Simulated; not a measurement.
Reactions of CH₅BClFGe, SMILES `C[B](F)[GeH2][Cl]`.

Gas-phase electronic energies from the program, PBE0-D4/def2-TZVP geometries. CBS: MP2 limit from def2 TZ/QZ plus the TZ coupled-cluster correction, frozen cores. This one scheme is used for every species. Double bonds are as drawn, so ΔE can hold a change between cis and trans. DFT in def2-TZVPP. For Ge outer-core shells are correlated without core-valence functions, which leaves a few kJ/mol of doubt a bond. Scalar relativity is left out up to krypton. Each species was taken in one conformer, which may not be the lowest. Close contacts that the SMILES don't draw, and that count in the energies: Al···F 2.01 Å in `CB(F)[NH][AlH2]`.

| reaction | CCSD(T)/CBS(def2) (kJ/mol) |
| --- | --- |
| `C[B](F)[GeH2][Cl]` + `[NH2][AlH2]` → `CB(F)[NH][AlH2]` + `[Cl][GeH3]` | -128 |
| `C[B](F)[GeH2][Cl]` + `[AlH2]/[N]=C\S` → `S/C=[N]/[GeH2][Cl]` + `C[B](F)[AlH2]` | 116 |
| `C[B](F)[GeH2][Cl]` + NH₃ → `[NH2][GeH2][Cl]` + `CBF` | ? |
| `C[B](F)[GeH2][Cl]` + H–F → `CB(F)F` + `[Cl][GeH3]` | ? |
| `C[B](F)[GeH2][Cl]` + `B[S][GeH3]` → `[Cl][GeH2][S][GeH3]` + `BB(C)F` | 56 |
| `C[B](F)[GeH2][Cl]` → `CBF` + `[Cl][GeH]` | 105 |

Q: Fill in the missing values. (An estimate is asked.)

A: The calculation gave: `C[B](F)[GeH2][Cl]` + NH₃ → `[NH2][GeH2][Cl]` + `CBF`: -23.4 kJ/mol; `C[B](F)[GeH2][Cl]` + H–F → `CB(F)F` + `[Cl][GeH3]`: -163.0 kJ/mol.

Largest T1 diagnostic: 0.015, for `[AlH2]/[N]=C\S`.

Wall times of runs on species here (2 to 11 atoms): PBE0-D4/def2-TZVPP single point (16 runs), 0.15 to 3.5 s each; PBE0-D4/def2-TZVP vibrational analysis (16 runs), 1.2 s to 2.3 min each. They ran on 2 to 4 threads of various AMD EPYC and Arm Neoverse processors (where recorded). Some hosts were shared, so the times are rough. The program was a development build.
